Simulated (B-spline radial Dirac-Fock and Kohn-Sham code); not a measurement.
**U⁴⁶⁺: scattering cross sections and density moments**

System: uranium as U⁴⁶⁺ in the configuration [Kr] 4d10.

The computed values come from a radial B-spline solver: configuration-average Dirac-Fock orbitals.

```
Sum of ⟨r⟩                          : 8.698 bohr
Sum of ⟨r²⟩                         : 2.501 bohr²
Sum of ⟨1/r⟩                        : 708.71 per bohr
Langevin diamagnetic susceptibility : -1.98 × 10⁻⁶ cm³/mol
Lamb shielding (α²/3)Σ⟨1/r⟩         : 12580 ppm
```

Coherent scattering is the Thomson cross section weighted by f₀², without anomalous dispersion; incoherent scattering is Klein-Nishina weighted by S. The Lamb formula is the non-relativistic shielding expression. Electron correlation is left out. A dash stands where the photon energy is too low for the approximation behind that column; near and below the binding energies the other columns are rough too.

```tsv
hν (keV)	coherent (b)	incoherent (b)	incoherent per electron (b)
5	1321	–	–
8.0478	1202	–	–
10	1112	–	–
20	687.1	6.333	0.138
50	236.3	13.09	0.285
100	82.46	16.04	0.349
500	4.858	12.59	0.274
1000	1.294	9.497	0.206
```

Incoherent scattering overtakes coherent scattering between 100 and 500 keV.
